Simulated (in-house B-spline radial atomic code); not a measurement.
Whole-atom quantities along the 24-electron series, configuration [Ar] 3d6. Computed with a B-spline radial code for spherical atoms: non-relativistic Hartree-Fock, average of the configuration, point nuclei.

This level leaves out relativity, spin-orbit splitting included, which matters for heavy ions.

| ion | Z | E/Z² (Eh) | Σ<r²> (bohr²) | n(0)/Z³ (bohr⁻³) | Lamb diamagnetic shielding (ppm) | repulsion over attraction |
| --- | --- | --- | --- | --- | --- | --- |
| Md77+ | 101 | -2.5038 | 0.31164 | 0.72043 | 9445.49 | 0.049546 |
| No78+ | 102 | -2.5063 | 0.3048 | 0.72061 | 9544.11 | 0.049082 |
| Lr79+ | 103 | -2.5088 | 0.29819 | 0.72079 | 9642.73 | 0.048627 |
| Rf80+ | 104 | -2.5113 | 0.29178 | 0.72096 | 9741.35 | 0.04818 |
| Db81+ | 105 | -2.5137 | 0.28559 | 0.72113 | 9839.97 | 0.047741 |
| Sg82+ | 106 | -2.5161 | 0.27958 | 0.7213 | 9938.59 | 0.04731 |
| Bh83+ | 107 | -2.5185 | 0.27377 | 0.72146 | 10037.2 | 0.046887 |

Problem. With what power of Z does the column «Σ<r²> (bohr²)» change over this range?

Solution. A fit of the logarithm of its size against log Z from Z = 101 to 107 has slope -2.25. Unscreened non-relativistic hydrogenic orbitals would give -2.

Cost: 7 timed runs behind this needed 0.03 to 0.11 s of wall time each (median 0.05 s), on one thread (processor not recorded).
